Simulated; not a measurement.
Reaction (cleavage of the Si–Ge bond): `B[CH2][GeH2][SiH3]` + `CO[AsH2]` → `CO[AsH][SiH3]` + `B[CH2][GeH3]`

Program: an electronic-structure code. Geometries: PBE0-D4/def2-TZVP. ΔE: electronic, gas phase. CCSD(T)/CBS is the MP2 limit (def2-TZVPP, def2-QZVPP) plus CCSD(T) − MP2 in def2-TZVPP, frozen cores. Functionals use def2-TZVPP. For As, Ge outer-core shells are correlated without core-valence functions, which leaves a few kJ/mol of doubt a bond. Scalar relativity is left out up to krypton. One conformer a species, not always the lowest.

```json
{"level": "PBE-D4", "ΔE (kJ/mol)": "5.8"}
{"level": "PBE0-D4", "ΔE (kJ/mol)": "4.6"}
{"level": "ωB97X-V", "ΔE (kJ/mol)": "1.1"}
{"level": "PBE0", "ΔE (kJ/mol)": "2.6"}
{"level": "HF/def2-TZVPP", "ΔE (kJ/mol)": "-12.5"}
{"level": "SCS-MP2/def2-TZVPP", "ΔE (kJ/mol)": "-1.0"}
{"level": "MP2/def2-QZVPP", "ΔE (kJ/mol)": "0.4"}
{"level": "HF/CBS(def2)", "ΔE (kJ/mol)": "-13.2"}
```

(1) What does CCSD(T)/CBS give? (Best estimate.)

Largest T1 diagnostic among the species: 0.012.

Results:

(1) The program gave: +1.7 kJ/mol. The listed levels differ from it by 4.1, 2.9, -0.6, 0.9, -14.2, -2.7, -1.3, -14.9 kJ/mol.

In def2-TZVPP, CCSD(T) changes the Hartree–Fock value by +16.0 kJ/mol (the triples alone add +2.0 kJ/mol) and MP2 changes it by +14.1 kJ/mol. The D4 term adds +3.7 kJ/mol with B3LYP and +2.1 kJ/mol with PBE0; it sums over pairs of atoms, weighted by their polarisabilities, and B3LYP, whose exchange is more repulsive, gets the larger term.

B3LYP here is the variant with VWN-RPA as its local correlation; programs differ in this.

CCSD(T)/CBS has its own doubt, a few kJ/mol and more with outer-core shells, so smaller differences from it don't rank the levels.

Wall times of runs on species here (8 to 13 atoms): PBE-D4/def2-TZVPP single point (4 runs), 2 to 5.5 s each on 2 to 4 threads; wB97X-V/def2-TZVPP single point (4 runs), 6 to 22 s each on 2 to 4 threads; PBE0-D4/def2-TZVP relaxation (4 runs), 17 s to 2.6 min each on 2 to 4 threads; PBE0-D4/def2-TZVP vibrational analysis (3 runs), 78 s to 13 min each on 2 threads. They ran on Arm Neoverse V1 or Arm Neoverse V2 (where recorded). Some hosts were shared, and the program was a development build.
